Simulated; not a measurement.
Reactions of C$_{2}$H$_{6}$BN (`C=NBC`).

Calculated with an electronic-structure code (gas phase, PBE0-D4/def2-TZVP geometries, no zero-point term in ΔE). CCSD(T)/CBS adds triple-zeta CCSD(T) − MP2 to the extrapolated MP2 energy (def2 sets, frozen cores). This one scheme is used for every species, atoms too. Functionals use def2-TZVPP. No spin–orbit coupling; open shells (•) take unrestricted orbitals. Spin–orbit coupling would lower the free atoms: a little for B, C. Each species was taken in one conformer, which may not be the lowest.

```csv
reaction,CCSD(T)/CBS(def2) (kJ/mol)
`C=NBC` + NH₃ → `CBN` + `C=N`,-29
`C=NBC` + H₂ → `BN=C` + CH₄,?
`C=NBC` → `BCN=C`,173
`C=NBC` + `B[Si](F)(F)[SiH3]` → `C=NBF` + `B[Si](C)(F)[SiH3]`,20
`C=NBC` → B• + 2 C• + 6 H• + N•,3927
`C=NBC` + `C[SiH]1[NH][AlH]1` → `[CH3][Al]1[NH][SiH]1C` + `BN=C`,?
`C=NBC` → `CB1CN1`,46
`C=NBC` → `[BH3-]C#[N+]C`,?
`C=NBC` + `BN/C(C)=C\F` → `C=NB(C)F` + `BNC(=C)C`,-203
`C=NBC` → `[BH3-][N+]#CC`,93
```

(1) Fill in the missing values. (Best estimate.)

Largest T1 diagnostic: 0.016, for `BN=C`.

Answers

(1) The calculation gave: `C=NBC` + H₂ → `BN=C` + CH₄: -26.2 kJ/mol; `C=NBC` + `C[SiH]1[NH][AlH]1` → `[CH3][Al]1[NH][SiH]1C` + `BN=C`: -5.6 kJ/mol; `C=NBC` → `[BH3-]C#[N+]C`: +135.5 kJ/mol.

Wall times of runs on species here (2 to 13 atoms): PBE0-D4/def2-TZVPP single point (19 runs), 0.05 to 3.9 s each; PBE0-D4/def2-TZVP vibrational analysis (15 runs), 0.15 s to 3.8 min each. They ran on 2 to 4 threads of various AMD EPYC, Arm Neoverse and Intel Xeon processors (where recorded). Some hosts were shared with other jobs. The program was a development build.
